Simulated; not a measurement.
Molecular dynamics of BClFH$_{4}$N

Input file:

```yaml
crystal:
  periodic: [false, false, false]
  atoms:
    - { symbol: B, position_ang: [-0.06896, -0.402233, 0.090821] }
    - { symbol: H, position_ang: [-0.309883, 0.387879, 1.258562] }
    - { symbol: F, position_ang: [1.177114, -0.059883, -0.310053] }
    - { symbol: Cl, position_ang: [-1.449164, 0.005202, -0.993165] }
    - { symbol: "N", position_ang: [-0.189004, -1.775058, 0.755842] }
    - { symbol: H, position_ang: [-0.925189, -2.398626, 0.400324] }
    - { symbol: H, position_ang: [0.70884, -2.258829, 0.89398] }
    - { symbol: H, position_ang: [-0.379253, -0.603552, 1.50099] }
basis:
  gaussian: { orbitals: cc-pVDZ }
hamiltonian:
  xc: lda
md:
  timestep: 0.5
  n_steps: 200
  ensemble: nve
  temperature: 300.0
  initial_velocities: maxwell_boltzmann
  seed: 2239
```

Launched with:

```bash
$ dft run input.yaml --threads 1 --pin off --max-ram 2048MiB --backend cpu --events-out ev --progress --plain --runs-dir out
```

It starts at the highest image of a converged band, a first-order saddle point between two minima.

Output, in part (one step line in 4, the closing report, with atoms numbered from 0):

```
md step     0: t =     0.00 fs  T =   300.0 K  F+E_penalty+E_count = -17394.69231982 eV  E_kin = 0.232668 eV  conserved = -17394.45965183 eV  (27 SCF iters)
md step     4: t =     2.00 fs  T =   250.0 K  F+E_penalty+E_count = -17394.65268865 eV  E_kin = 0.193897 eV  conserved = -17394.45879143 eV  (30 SCF iters)
md step     8: t =     4.00 fs  T =   254.8 K  F+E_penalty+E_count = -17394.65686219 eV  E_kin = 0.197582 eV  conserved = -17394.45927982 eV  (30 SCF iters)
md step    12: t =     6.00 fs  T =   258.8 K  F+E_penalty+E_count = -17394.65955566 eV  E_kin = 0.200695 eV  conserved = -17394.45886103 eV  (30 SCF iters)
md step    16: t =     8.00 fs  T =   339.5 K  F+E_penalty+E_count = -17394.72212627 eV  E_kin = 0.263270 eV  conserved = -17394.45885612 eV  (30 SCF iters)
md step    20: t =    10.00 fs  T =   502.7 K  F+E_penalty+E_count = -17394.84928958 eV  E_kin = 0.389850 eV  conserved = -17394.45943982 eV  (30 SCF iters)
md step    24: t =    12.00 fs  T =   654.9 K  F+E_penalty+E_count = -17394.96672809 eV  E_kin = 0.507905 eV  conserved = -17394.45882262 eV  (30 SCF iters)
md step    28: t =    14.00 fs  T =   881.0 K  F+E_penalty+E_count = -17395.14300864 eV  E_kin = 0.683290 eV  conserved = -17394.45971881 eV  (30 SCF iters)
md step    32: t =    16.00 fs  T =  1023.9 K  F+E_penalty+E_count = -17395.25306640 eV  E_kin = 0.794088 eV  conserved = -17394.45897806 eV  (29 SCF iters)
md step    36: t =    18.00 fs  T =  1209.6 K  F+E_penalty+E_count = -17395.39744212 eV  E_kin = 0.938105 eV  conserved = -17394.45933732 eV  (29 SCF iters)
md step    40: t =    20.00 fs  T =  1371.9 K  F+E_penalty+E_count = -17395.52348140 eV  E_kin = 1.064017 eV  conserved = -17394.45946416 eV  (27 SCF iters)
md step    44: t =    22.00 fs  T =  1483.6 K  F+E_penalty+E_count = -17395.60984049 eV  E_kin = 1.150653 eV  conserved = -17394.45918795 eV  (27 SCF iters)
md step    48: t =    24.00 fs  T =  1575.1 K  F+E_penalty+E_count = -17395.68130463 eV  E_kin = 1.221597 eV  conserved = -17394.45970772 eV  (27 SCF iters)
md step    52: t =    26.00 fs  T =  1554.1 K  F+E_penalty+E_count = -17395.66425769 eV  E_kin = 1.205269 eV  conserved = -17394.45898908 eV  (28 SCF iters)
md step    56: t =    28.00 fs  T =  1570.4 K  F+E_penalty+E_count = -17395.67742729 eV  E_kin = 1.217960 eV  conserved = -17394.45946725 eV  (27 SCF iters)
md step    60: t =    30.00 fs  T =  1527.4 K  F+E_penalty+E_count = -17395.64381017 eV  E_kin = 1.184572 eV  conserved = -17394.45923843 eV  (29 SCF iters)
md step    64: t =    32.00 fs  T =  1466.9 K  F+E_penalty+E_count = -17395.59697212 eV  E_kin = 1.137654 eV  conserved = -17394.45931860 eV  (28 SCF iters)
md step    68: t =    34.00 fs  T =  1370.7 K  F+E_penalty+E_count = -17395.52264277 eV  E_kin = 1.063081 eV  conserved = -17394.45956131 eV  (29 SCF iters)
md step    72: t =    36.00 fs  T =  1211.4 K  F+E_penalty+E_count = -17395.39827327 eV  E_kin = 0.939515 eV  conserved = -17394.45875796 eV  (29 SCF iters)
md step    76: t =    38.00 fs  T =  1156.1 K  F+E_penalty+E_count = -17395.35620755 eV  E_kin = 0.896660 eV  conserved = -17394.45954794 eV  (28 SCF iters)
md step    80: t =    40.00 fs  T =  1077.7 K  F+E_penalty+E_count = -17395.29446416 eV  E_kin = 0.835849 eV  conserved = -17394.45861501 eV  (28 SCF iters)
md step    84: t =    42.00 fs  T =  1128.0 K  F+E_penalty+E_count = -17395.33438080 eV  E_kin = 0.874835 eV  conserved = -17394.45954607 eV  (28 SCF iters)
md step    88: t =    44.00 fs  T =  1148.9 K  F+E_penalty+E_count = -17395.35020680 eV  E_kin = 0.891051 eV  conserved = -17394.45915605 eV  (29 SCF iters)
md step    92: t =    46.00 fs  T =  1184.5 K  F+E_penalty+E_count = -17395.37773513 eV  E_kin = 0.918672 eV  conserved = -17394.45906359 eV  (27 SCF iters)
md step    96: t =    48.00 fs  T =  1259.6 K  F+E_penalty+E_count = -17395.43650419 eV  E_kin = 0.976861 eV  conserved = -17394.45964275 eV  (28 SCF iters)
md step   100: t =    50.00 fs  T =  1275.8 K  F+E_penalty+E_count = -17395.44814647 eV  E_kin = 0.989431 eV  conserved = -17394.45871587 eV  (27 SCF iters)
md step   104: t =    52.00 fs  T =  1392.2 K  F+E_penalty+E_count = -17395.53933875 eV  E_kin = 1.079710 eV  conserved = -17394.45962868 eV  (27 SCF iters)
md step   108: t =    54.00 fs  T =  1444.6 K  F+E_penalty+E_count = -17395.57958321 eV  E_kin = 1.120407 eV  conserved = -17394.45917667 eV  (27 SCF iters)
md step   112: t =    56.00 fs  T =  1498.0 K  F+E_penalty+E_count = -17395.62106593 eV  E_kin = 1.161761 eV  conserved = -17394.45930531 eV  (28 SCF iters)
md step   116: t =    58.00 fs  T =  1513.7 K  F+E_penalty+E_count = -17395.63378463 eV  E_kin = 1.173967 eV  conserved = -17394.45981715 eV  (28 SCF iters)
md step   120: t =    60.00 fs  T =  1412.0 K  F+E_penalty+E_count = -17395.55398468 eV  E_kin = 1.095113 eV  conserved = -17394.45887124 eV  (27 SCF iters)
md step   124: t =    62.00 fs  T =  1355.3 K  F+E_penalty+E_count = -17395.51078851 eV  E_kin = 1.051093 eV  conserved = -17394.45969553 eV  (28 SCF iters)
md step   128: t =    64.00 fs  T =  1228.2 K  F+E_penalty+E_count = -17395.41135817 eV  E_kin = 0.952525 eV  conserved = -17394.45883344 eV  (29 SCF iters)
md step   132: t =    66.00 fs  T =  1195.3 K  F+E_penalty+E_count = -17395.38633130 eV  E_kin = 0.927024 eV  conserved = -17394.45930700 eV  (29 SCF iters)
md step   136: t =    68.00 fs  T =  1167.0 K  F+E_penalty+E_count = -17395.36431280 eV  E_kin = 0.905110 eV  conserved = -17394.45920284 eV  (28 SCF iters)
md step   140: t =    70.00 fs  T =  1153.7 K  F+E_penalty+E_count = -17395.35366524 eV  E_kin = 0.894752 eV  conserved = -17394.45891312 eV  (28 SCF iters)
md step   144: t =    72.00 fs  T =  1200.6 K  F+E_penalty+E_count = -17395.39057132 eV  E_kin = 0.931108 eV  conserved = -17394.45946342 eV  (27 SCF iters)
md step   148: t =    74.00 fs  T =  1219.8 K  F+E_penalty+E_count = -17395.40497132 eV  E_kin = 0.946050 eV  conserved = -17394.45892137 eV  (27 SCF iters)
md step   152: t =    76.00 fs  T =  1324.2 K  F+E_penalty+E_count = -17395.48649855 eV  E_kin = 1.026971 eV  conserved = -17394.45952718 eV  (27 SCF iters)
md step   156: t =    78.00 fs  T =  1370.1 K  F+E_penalty+E_count = -17395.52194067 eV  E_kin = 1.062622 eV  conserved = -17394.45931881 eV  (27 SCF iters)
md step   160: t =    80.00 fs  T =  1381.3 K  F+E_penalty+E_count = -17395.53045318 eV  E_kin = 1.071261 eV  conserved = -17394.45919239 eV  (27 SCF iters)
md step   164: t =    82.00 fs  T =  1385.7 K  F+E_penalty+E_count = -17395.53417391 eV  E_kin = 1.074697 eV  conserved = -17394.45947693 eV  (28 SCF iters)
md step   168: t =    84.00 fs  T =  1345.6 K  F+E_penalty+E_count = -17395.50254190 eV  E_kin = 1.043575 eV  conserved = -17394.45896651 eV  (28 SCF iters)
md step   172: t =    86.00 fs  T =  1350.4 K  F+E_penalty+E_count = -17395.50710076 eV  E_kin = 1.047351 eV  conserved = -17394.45975022 eV  (28 SCF iters)
md step   176: t =    88.00 fs  T =  1255.5 K  F+E_penalty+E_count = -17395.43259062 eV  E_kin = 0.973685 eV  conserved = -17394.45890516 eV  (28 SCF iters)
md step   180: t =    90.00 fs  T =  1221.1 K  F+E_penalty+E_count = -17395.40636226 eV  E_kin = 0.947036 eV  conserved = -17394.45932587 eV  (29 SCF iters)
md step   184: t =    92.00 fs  T =  1194.9 K  F+E_penalty+E_count = -17395.38588381 eV  E_kin = 0.926732 eV  conserved = -17394.45915223 eV  (29 SCF iters)
md step   188: t =    94.00 fs  T =  1193.1 K  F+E_penalty+E_count = -17395.38421656 eV  E_kin = 0.925288 eV  conserved = -17394.45892871 eV  (28 SCF iters)
md step   192: t =    96.00 fs  T =  1264.7 K  F+E_penalty+E_count = -17395.44043861 eV  E_kin = 0.980876 eV  conserved = -17394.45956286 eV  (27 SCF iters)
md step   196: t =    98.00 fs  T =  1272.1 K  F+E_penalty+E_count = -17395.44566395 eV  E_kin = 0.986601 eV  conserved = -17394.45906343 eV  (28 SCF iters)
md step   200: t =   100.00 fs  T =  1286.0 K  F+E_penalty+E_count = -17395.45688540 eV  E_kin = 0.997398 eV  conserved = -17394.45948736 eV  (27 SCF iters)
Total energy: -17395.45692612 eV, -639.2712509706 hartree
Atom 0 at     0.032727    -0.872209    -0.346936 Å, force    -0.642243     1.647198     1.398624 eV/Å
Atom 1 at    -0.594481     5.654731     4.520602 Å, force    -0.009046    -0.388272    -0.029977 eV/Å
Atom 2 at     1.104168    -0.063973    -0.130138 Å, force    -0.340228    -1.146234    -0.678481 eV/Å
Atom 3 at    -1.428613    -0.054611    -0.933906 Å, force     0.013785     0.115013    -0.448541 eV/Å
Atom 4 at    -0.170636    -2.087765     0.295818 Å, force     0.737244    -0.931902    -0.450912 eV/Å
Atom 5 at    -1.031450    -2.634554     0.235151 Å, force    -0.315870     0.369647    -0.279682 eV/Å
Atom 6 at     0.603153    -2.749706     0.332038 Å, force     0.547295    -0.053745     0.459109 eV/Å
Atom 7 at    -0.576350     6.422485     4.578044 Å, force     0.009062     0.388295     0.029860 eV/Å
Dipole moment:     0.042877    -0.669526     0.064575 e Å
```

The run went to its last step. The conserved energy stayed within 0.14 meV per atom of its start (net change 0.021 meV per atom), so the integration is sound. The kinetic energy rose, since the run started high on the potential surface and went downhill. It ends in pieces (BClFH2N + H2), so much of that is their flight and rotation, not heat. A run of 0.1 ps of so small a system gives no equilibrium averages. The orbitals stay closed-shell, which can raise the energy where a bond breaks towards radicals; this wasn't checked here.

Between its relaxed ends the band would form H2–H8 and break B1–H2, N5–H8. These pairs go: H2–H8 1.02 → 0.77 Å, B1–H2 1.43 → 8.17 Å, N5–H8 1.40 → 9.54 Å. In the last frame they stand as after the step (other bonds may differ from the relaxed reactants and products). It ends as BClFH2N + H2. Pairs count as bonded within 1.25 times the sum of covalent radii (0.12 Å more for H–H).

Last frame:

```xyz
8
Properties=species:S:1:pos:R:3
B 0.033 -0.872 -0.347
H -0.595 5.655 4.521
F 1.104 -0.064 -0.130
Cl -1.429 -0.055 -0.934
N -0.171 -2.088 0.296
H -1.031 -2.635 0.235
H 0.603 -2.750 0.332
H -0.576 6.423 4.578
```

Run time: 4.1 min on 1 thread of Arm Neoverse V2 (shared host), peak memory 0.12 GiB.
